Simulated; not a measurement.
Reactions of BClH4SeSi, SMILES `[SiH3]B(Cl)[SeH]`.

Gas-phase electronic energies from the program, PBE0-D4/def2-TZVP geometries. CCSD(T)/CBS adds triple-zeta CCSD(T) − MP2 to the extrapolated MP2 energy (def2 sets, frozen cores). This one scheme is used for every species. DFT in def2-TZVPP. For Ge, Se outer-core shells are correlated without core-valence functions, which leaves a few kJ/mol of doubt a bond. Scalar relativity is left out up to krypton. One conformer a species, not always the lowest.

```
                                                                          reaction  B2PLYP (kcal/mol)  PBE-D4 (kcal/mol)
     `[SiH3]B(Cl)[SeH]` + `C#C[SiH](Cl)Cl` → `ClB(Cl)[SeH]` + `C#C[SiH]([SiH3])Cl`                2.6                0.7
               `[SiH3]B(Cl)[SeH]` + `CBN[SiH3]` → `CBN([SiH3])[SiH3]` + `ClB[SeH]`              -11.5               -7.6
      `[SiH3]B(Cl)[SeH]` + `C[O][AlH][NH2]` → `C[O][Al]([NH2])[SiH3]` + `ClB[SeH]`               -5.0               -5.7
                     `[SiH3]B(Cl)[SeH]` + `BN(C)C` → `CB(Cl)[SeH]` + `BN(C)[SiH3]`              -28.4              -23.9
                                        `[SiH3]B(Cl)[SeH]` → `ClB[SeH]` + `[SiH2]`               52.0               56.8
                                   `[SiH3]B(Cl)[SeH]` + H–F → `FB(Cl)[SeH]` + SiH₄              -35.1              -30.1
                                      `[SiH3]B(Cl)[SeH]` + H₂ → `[SiH3]BCl` + H₂Se               14.4               18.2
                     `[SiH3]B(Cl)[SeH]` + `NB(O)O` → `OB([SiH3])Cl` + `NB(O)[SeH]`                1.4                1.6
`[SiH3]B(Cl)[SeH]` + `[CH2]1[CH2][GeH2]1` → `[SeH][CH]1[CH2][GeH2]1` + `[SiH3]BCl`               30.2               31.9
        `[SiH3]B(Cl)[SeH]` + `N[SiH2][SiH3]` → `[SiH3]BCl` + `N[SiH]([SiH3])[SeH]`                3.8                4.7
```

Q: Give the CCSD(T)/CBS values in the same order. (Best estimate.)

A: the program gave: 3.5, -11.5, -4.6, -28.1, 54.1, -30.9, 16.6, 2.4, 30.5, 3.7 kcal/mol.

Largest T1 diagnostic: 0.014, for `[SiH2]`.

Wall-clock times of runs on species here (2 to 15 atoms): PBE-D4/def2-TZVPP single point (26 runs), 0.1 to 7 s each on 2 to 4 threads, plus one NVIDIA H100 GPU for one of the runs; PBE0-D4/def2-TZVP vibrational analysis (20 runs), 0.15 s to 5 min each on 2 to 4 threads, plus one NVIDIA H100 GPU for one of the runs. They ran on various AMD EPYC, Arm Neoverse and Intel Xeon processors (where recorded). Some hosts and some GPUs were shared, and the program was a development build.
